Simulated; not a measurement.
The same ligand exchange along the group B, Ga, In.

Isolated molecules relaxed with PBE0-D4/def2-TZVP; ΔE leaves out vibrations. CCSD(T)/CBS is the MP2 limit (def2-TZVPP, def2-QZVPP) plus CCSD(T) − MP2 in def2-TZVPP, frozen cores. This one scheme is used for every species. DFT in def2-TZVPP. Elements past krypton have def2 core potentials. For Ga, In outer-core shells are correlated without core-valence functions, which leaves a few kJ/mol of doubt a bond. Scalar relativity is left out up to krypton.

```tsv
reaction	ωB97M-V (kJ/mol)	CCSD(T)/def2-SVP (kJ/mol)	RPA@PBE/def2-TZVPP (kJ/mol)
`CB(F)[SiH3]` + H–F → `FB(F)[SiH3]` + CH₄	-159	-176	-158
`[CH3][Ga]([F])[SiH3]` + H–F → `[F][Ga]([F])[SiH3]` + CH₄	-109	-128	-105
`[CH3][In]([F])[SiH3]` + H–F → `[F][In]([F])[SiH3]` + CH₄	-90	-101	-80
```

(1) Give the CCSD(T)/CBS values in the same order. (An estimate is asked.)

Largest T1 diagnostic: 0.016, for `[F][In]([F])[SiH3]`.

## Answers

(1) Computed: -153, -100, -84 kJ/mol.

Wall times of runs on species here (2 to 10 atoms): PBE0-D4/def2-TZVPP single point (8 runs), 0.15 to 3.4 s each; PBE0-D4/def2-TZVP vibrational analysis (8 runs), 1.2 s to 2.4 min each. They ran on 2 to 4 threads of AMD EPYC 7R13 or Arm Neoverse N1 (where recorded). Some hosts were shared, and the program was a development build.
